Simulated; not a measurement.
Ideal-gas functions of BrHIn, SMILES `[Br][InH]` radical at 600 K and 1 bar, from a frequency run at PBE0-D4/def2-TZVP.

Molar mass 195.73 g/mol, point group Cs (symmetry number 1), electronic degeneracy 2, moments of inertia 2.52, 300.319, 302.839 u Å². Harmonic wavenumbers (cm⁻¹, unscaled): 233, 404, 1554.

Use S(trans) = R[1.5 ln M + 2.5 ln T − 1.1517]; rotational temperatures θ = 24.2544 K / I; S(rot) = R[ln(√π/σ · √(T³/θAθBθC)) + 1.5]; for each mode x = 1.438777 ν̃/T, S = R[x/(eˣ − 1) − ln(1 − e⁻ˣ)] and H = RT x/(eˣ − 1); 1 cm⁻¹ = 0.0119627 kJ/mol; R = 8.31446 J/(mol·K).

Problem. By hand: the entropy, in J/(mol·K).

Solution. Translation 189.2. Rotation: θ = 9.6248, 0.0808, 0.0801 K, giving 108.6. Vibration, mode by mode: 13.26, 8.90, 0.97, in all 23.1. Electronic 5.8. Sum 326.7 J/(mol·K).

Problem. By hand: H − E and G − E in kJ/mol, counted from the electronic energy.

Solution. Zero-point energy ½ × 2191 × 0.0119627 = 13.1; thermal vibration 7.1; translation, rotation and pV give 4 RT = 20.0. H − E = 40.2 kJ/mol, and G − E = 40.2 − 600 × 326.7/1000 = -155.8 kJ/mol.

Vibration gives 7 % of the entropy.

Wall-clock times of runs on this molecule (3 atoms): PBE0-D4/def2-TZVP relaxation, 15 s; PBE0-D4/def2-TZVP vibrational analysis, 27 s. They ran on 2 threads (processor not recorded). The program was a development build.
